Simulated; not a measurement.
Reactions of C$_{2}$H$_{6}$OSn, SMILES `C[CH2][Sn][OH]`.

Isolated molecules relaxed with PBE0-D4/def2-TZVP; ΔE leaves out vibrations. CCSD(T)/CBS adds triple-zeta CCSD(T) − MP2 to the extrapolated MP2 energy (def2 sets, frozen cores). This one scheme is used for every species. Functionals use def2-TZVPP. def2 core potentials past Kr. For Br, In, Mg, Sn outer-core shells are correlated without core-valence functions, which leaves a few kJ/mol of doubt a bond. Scalar relativity is left out up to krypton. One conformer a species, not always the lowest. Close contacts that the SMILES don't draw, and that count in the energies: Cl···B 2.13 Å in `BC(C)Cl`; Cl···B 2.30 Å in `CBC(C)Cl`.

```
                                                                             reaction  CCSD(T)/CBS(def2) (eV)
                                  `C[CH2][Sn][OH]` + `CNC` → `C[N](C)[Sn][OH]` + `CC`                   -0.90
                          `C[CH2][Sn][OH]` + `BC(C)Cl` → `CBC(C)Cl` + `[CH3][Sn][OH]`                   -0.59
                 `C[CH2][Sn][OH]` + `[OH][Mg][Br]` → `C[O][Mg][Br]` + `[CH3][Sn][OH]`                    0.49
`C[CH2][Sn][OH]` + `C[CH2][In]([OH])[OH]` → `C[CH2][Sn][CH2]C` + `[OH][In]([OH])[OH]`                       ?
```

Fill in the missing values. (Estimate.)

Computed: `C[CH2][Sn][OH]` + `C[CH2][In]([OH])[OH]` → `C[CH2][Sn][CH2]C` + `[OH][In]([OH])[OH]`: +0.68 eV.

Largest T1 diagnostic: 0.017, for `[OH][In]([OH])[OH]`.

Wall times of runs on species here (4 to 15 atoms): PBE0-D4/def2-TZVPP single point (12 runs), 0.65 to 8.5 s each on 2 to 4 threads, plus one NVIDIA H100 GPU for one of the runs; PBE0-D4/def2-TZVP vibrational analysis (10 runs), 20 s to 4.6 min each on 2 to 4 threads, plus one NVIDIA H100 GPU for one of the runs. They ran on various AMD EPYC and Arm Neoverse processors (where recorded). Some hosts and some GPUs were shared, and the program was a development build.
